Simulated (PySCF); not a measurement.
Intended: C$_{3}$H$_{9}$Ge, charge +1, singlet, at a GFN2-xTB geometry (a state made from the parent by changing its charge), CAMB3LYP/6-31G run with PySCF.

The PySCF input:
```python
from pyscf import gto, scf, dft

mol = gto.Mole()
mol.atom = '''
    C    -1.140012    1.735474   -0.238633
    C    -0.917199    0.333187   -0.016012
    C    -2.016866   -0.579111    0.133303
    Ge    0.963147   -0.352206    0.029053
    H    -2.122773    1.981914   -0.643787
    H    -1.092014    2.197857    0.761089
    H    -0.327821    2.210689   -0.795266
    H    -3.005896   -0.123678    0.103555
    H    -1.933945   -1.340107   -0.657411
    H    -1.885717   -1.184039    1.039459
    H     0.928840   -1.687626    0.678100
    H     1.305764   -0.410324   -1.419450
    H     1.757337    0.688606    0.732078
'''
mol.basis = '6-31g'
mol.charge = 1
mol.spin = 0
mol.verbose = 3
mol.build()

mf = dft.RKS(mol)
mf.xc = 'camb3lyp'
mf.omega = 0.6236
mf.kernel()
```

The log (banner, timings and long lists left out):

```
converged SCF energy = -2196.0117642967
```

Q: Diagnose this run.

A: Omega was given in inverse ångström, but PySCF reads inverse bohr. The run ends without an error, but with the wrong result: -2196.01176 Eh against -2196.06019 Eh for the correct input (30.38 kcal/mol). Mend: drop the line or give bohr^-1.
```diff
 mf.xc = 'camb3lyp'
-mf.omega = 0.6236
 mf.kernel()
```
